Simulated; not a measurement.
Consider the substitution at a C–N bond: `N[CH](O)[InH2]` + CH₃SH → `CS[CH](O)[InH2]` + NH₃.

Program: an electronic-structure code. Geometries: PBE0-D4/def2-TZVP. ΔE: electronic, gas phase. CCSD(T)/CBS adds triple-zeta CCSD(T) − MP2 to the extrapolated MP2 energy (def2 sets, frozen cores). This one scheme is used for every species. DFT in def2-TZVPP. def2 core potentials past Kr. For In outer-core shells are correlated without core-valence functions, which leaves a few kJ/mol of doubt a bond. Each species was taken in one conformer, which may not be the lowest. Close contacts that the SMILES don't draw, and that count in the energies: In···S 2.82 Å in `CS[CH](O)[InH2]`.

`N[CH](O)[InH2]`:

```xyz
10

N    -0.967    0.288   -1.019
C     0.088    0.506   -0.079
O     1.417    0.357   -0.589
In   -0.026   -0.972    1.525
H    -0.902   -0.621   -1.460
H    -1.015    0.996   -1.745
H    -0.038    1.516    0.326
H     1.609    1.081   -1.197
H    -0.251   -2.620    1.047
H     0.085   -0.531    3.190
```

CH₃SH:

Z-matrix (Å, degrees):
```
C
S 1 1.806
H 1 1.089 2 111.5
H 1 1.089 2 111.5 3 -123.8
H 1 1.090 2 106.2 3 118.1
H 2 1.342 1 97.1 3 61.9
```

`CS[CH](O)[InH2]`:

Cartesian coordinates in Å:
```
C -0.433 -0.153 1.835
S 0.503 -0.962 0.527
C 0.712 0.466 -0.663
O 1.963 0.451 -1.263
In -0.944 -0.354 -1.810
H 0.192 0.579 2.350
H -0.741 -0.925 2.541
H -1.324 0.331 1.436
H 0.523 1.366 -0.068
H 2.644 0.576 -0.590
H -2.505 0.103 -1.243
H -0.590 -1.479 -3.051
```

NH₃:

Z-matrix (Å, degrees):
```
N
H 1 1.013
H 1 1.013 2 107.1
H 1 1.013 2 107.1 3 -114.5
```

```json
{"level": "PBE0-D4", "ΔE (kJ/mol)": "-28.3", "difference from CCSD(T)/CBS": "6.7"}
{"level": "ωB97X-V", "ΔE (kJ/mol)": "-20.0", "difference from CCSD(T)/CBS": "15.0"}
{"level": "ωB97M-V", "ΔE (kJ/mol)": "-24.5", "difference from CCSD(T)/CBS": "10.5"}
{"level": "PBE", "ΔE (kJ/mol)": "-26.3", "difference from CCSD(T)/CBS": "8.7"}
{"level": "PBE0", "ΔE (kJ/mol)": "-22.9", "difference from CCSD(T)/CBS": "12.1"}
{"level": "CCSD(T)/def2-TZVPP", "ΔE (kJ/mol)": "-26.0", "difference from CCSD(T)/CBS": "9.0"}
{"level": "SCS-MP2/def2-QZVPP", "ΔE (kJ/mol)": "-30.3", "difference from CCSD(T)/CBS": "4.7"}
{"level": "HF/CBS(def2)", "ΔE (kJ/mol)": "0.1", "difference from CCSD(T)/CBS": "35.1"}
{"level": "MP2/CBS(def2)", "ΔE (kJ/mol)": "-42.9", "difference from CCSD(T)/CBS": "-7.9"}
{"level": "CCSD/CBS(def2)", "ΔE (kJ/mol)": "-28.3", "difference from CCSD(T)/CBS": "6.7"}
{"level": "CCSD(T)/CBS", "ΔE (kJ/mol)": "-35.0", "difference from CCSD(T)/CBS": "0"}
```

Largest T1 diagnostic among the species: 0.014.

From PBE to PBE0 (25 % exact exchange), in def2-TZVPP and without D4, ΔE moves by +3.4 kJ/mol. In def2-TZVPP, CCSD(T) changes the Hartree–Fock value by −26.6 kJ/mol (the triples alone add −6.7 kJ/mol) and MP2 changes it by −34.4 kJ/mol.

CCSD(T)/CBS has its own doubt, a few kJ/mol and more with outer-core shells, so smaller differences from it don't rank the levels.

Wall times of runs on species here (4 to 12 atoms): B97M-V/def2-TZVPP single point (3 runs), 0.9 to 8 s each on 2 to 4 threads; wB97X-V/def2-TZVPP single point (4 runs), 0.9 to 7.5 s each on 2 to 4 threads, plus one NVIDIA H100 GPU for one of the runs; wB97M-V/def2-TZVPP single point (4 runs), 1.1 to 10 s each on 2 to 4 threads, plus one NVIDIA H100 GPU for one of the runs; PBE0-D4/def2-TZVP vibrational analysis (3 runs), 7.5 s to 2.4 min each on 2 to 4 threads; CCSD(T)/def2-QZVPP single point (2 runs), 10 to 14 s each on 2 to 4 threads; PBE0-D4/def2-TZVP relaxation (4 runs), 2.4 s to 1.7 min each on 2 to 4 threads, plus one NVIDIA H100 GPU for one of the runs. They ran on AMD EPYC 7R13 or Intel Xeon 6975P-C. The hosts and some GPUs were shared with other jobs. The program was a development build.
